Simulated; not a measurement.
The numbers below are computed, except where a source is named.
Trend from F to At: ionisation energy by Delta-SCF between NIST ground configurations, and size. Level of theory: scalar-relativistic Kohn-Sham, PBE, spin-polarised, spherical densities, finite nucleus; open shells are filled with parallel spins first (spin-orbit coupling, left out, can overturn this in heavy ions); Fermi nuclear charge, rms radius of each element as measured or else 0.836 A^(1/3) + 0.57 fm (a radial shooting solver on a logarithmic mesh with Libxc functionals).

species      configuration  IE (eV)  NIST (eV)  kind  r at 0.001 e/bohr^3 (bohr)
F             [He] 2s2 2p5   17.834     17.423  exp.                        3.12
Cl            [Ne] 3s2 3p5   13.047     12.968  exp.                        3.91
Br       [Ar] 3d10 4s2 4p5   11.850     11.814  exp.                        4.16
I        [Kr] 4d10 5s2 5p5   10.553     10.451  exp.                        4.52
At                [Hg] 6p5    9.950      9.318  exp.                        4.66

Reference values: NIST Atomic Spectra Database (exp. = measured, semi-emp. = semi-empirical, theory = theoretical value adopted there). Open shells are spherical and high-spin; term and fine-structure splittings are not resolved. Spin-orbit splitting is averaged out at the scalar-relativistic level.

Timing: 10 timed runs behind this took 0.08 to 0.29 s of wall time each (median 0.15 s), on one thread (processor not recorded).
